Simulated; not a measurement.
Results at the PBE0-D4/def2-TZVP geometry: size of the dipole moment (PBE/def2-TZVPP) 0.05 D; LUMO energy (B3LYP/def2-TZVPP) -2.12 eV; zero-point energy (PBE0-D4/def2-TZVP) 23.7 kJ/mol.

Which molecule gave them?
A. `FC(F)C(Cl)I`
B. `ClC(Cl)(Cl)Br`
C. `FC(Br)(Br)Br`
D. `BrCI`

B. The others give `FC(F)C(Cl)I`: 0.53, -1.95, 109.3; `FC(Br)(Br)Br`: 0.30, -2.44, 24.9; `BrCI`: 1.28, -1.78, 72.9.

B3LYP here is the variant with VWN-RPA as its local correlation; programs differ in this.

Wall times of runs on species here: PBE0-D4/def2-TZVP vibrational analysis (4 runs), 32 s to 3.1 min each. They ran on 2 to 4 threads of Arm Neoverse V1 or Arm Neoverse V2 (where recorded). Some shared hosts; development build.
